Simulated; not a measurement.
Values are calculated unless marked as measured or tabulated.
Species: Eu2+. Configuration: [Kr] 4d10 4f7.25 5s2 5p5.75 (fractional occupations, a model configuration). Code: a radial shooting solver on a logarithmic mesh with Libxc functionals. Model: non-relativistic Kohn-Sham, TPSS, spin-unpolarised, spherical densities, point nucleus; meta-GGA in the generalised Kohn-Sham scheme; relativity is left out, which matters for an element this heavy.

Normalised radial functions P(r) = r R(r), r in bohr:

```
   r/bohr * 4s, o 4d, + 4f (the largest magnitude, 1.4, reaches the edge; | marks zero, & curves that meet)
 0.001846                             & *
 0.002798                             &  *
 0.004276                             &   *
 0.006482                             &     *
 0.009905                             &      *
  0.01501                             &      *
  0.02294                             +o  *
  0.03478                           * + o
  0.05315                   *         +    o
  0.08056                  *          |+       o
   0.1231                             | &           o
   0.1866                             |     +      o   *
   0.2852                           o |     *     +
   0.4323      * o                    |                  +
   0.6605  * o                        |                   +
    1.001                o  *         |               +
     1.53                          o *|        +
    2.319                             &   +
    3.544                             &+
    5.372                             &
```

4s: eigenvalue -321.14 eV, 3 radial nodes at r = 0.0308, 0.118, 0.313 bohr, <r> = 0.601 bohr, 90 % of the charge inside 0.861 bohr. 4d: eigenvalue -149.39 eV, 1 radial node at r = 0.274 bohr, <r> = 0.655 bohr, 90 % of the charge inside 0.985 bohr. 4f: eigenvalue -18.075 eV, 0 radial nodes, <r> = 0.918 bohr, 90 % of the charge inside 1.60 bohr.

Run time: the run behind this took 0.09 s (wall time) on one thread (processor not recorded).
